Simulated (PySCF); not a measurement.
## Bond length, frequency and bond energy of CmSi by level of theory

State: 2S+1 = 11, about 7.0 electrons in the 5f shell (Mulliken). Set-up: basis Cm ANO-RCC-VDZP, Si ANO-RCC-VDZP; spin-free X2C with a Gaussian nucleus; PySCF 2.14. De refers to Cm (5f7 6d1 7s2) + Si in their high-spin ground configurations, without counterpoise correction. The functionals are run spin-unrestricted. A positive dipole means Cm(−)Si(+). Levels whose curve was spin-contaminated or gave no clean fit are not listed.

```tsv
Level	Re (Å)	ωe (cm⁻¹)	De (eV)	μ (D)	CPU s a point (SCF and correlation, without the integrals)
ROHF	2.876	241	n/a	-3.25	2.8
ROHF-MP2	2.698	277	n/a	n/a	4.3
ROHF-SCS-MP2	2.738	269	n/a	n/a	n/a
PBE	2.740	276	2.93	-3.95	4.3
r²SCAN	2.722	284	2.72	-4.09	5.5
PBE0	2.735	281	2.66	-3.80	15
B97-3	2.760	273	2.50	-3.89	4.8
```

(1) What does a quarter of exact exchange do here, going from PBE to PBE0?

(2) What does the step from GGA to meta-GGA do here, going from PBE to r²SCAN?

(3) What does second-order correlation do here, going from ROHF to ROHF-MP2?

Correlated steps freeze 39 core orbitals. Spin–orbit coupling is left out, which matters for elements this heavy, above all for dissociation energies. The state is the lowest single determinant that the PBE0 search found; with open d or f shells the true ground state can be another one.

The whole job (state search and all levels along the bond) took about 21 min on 2 threads of AMD EPYC 7R43 64-Core (shared host), peak memory 2.5 GiB.

## Answers

(1) PBE0 less PBE: -0.5 pm in Re, +1.8 % in ωe, -0.27 eV in De. Exact exchange removes part of the self-interaction that spreads semilocal densities, and in most molecules shortens and stiffens the bond and lowers De.

(2) r²SCAN less PBE: -1.8 pm in Re, +2.9 % in ωe, -0.21 eV in De. 

(3) ROHF-MP2 less ROHF: -17.8 pm in Re, +14.9 % in ωe. Correlation nearly always deepens the well. The bond shortens, as in weak, metallic or heavy-atom bonds, where dispersion and the correlation of outer-core electrons pull the atoms together.
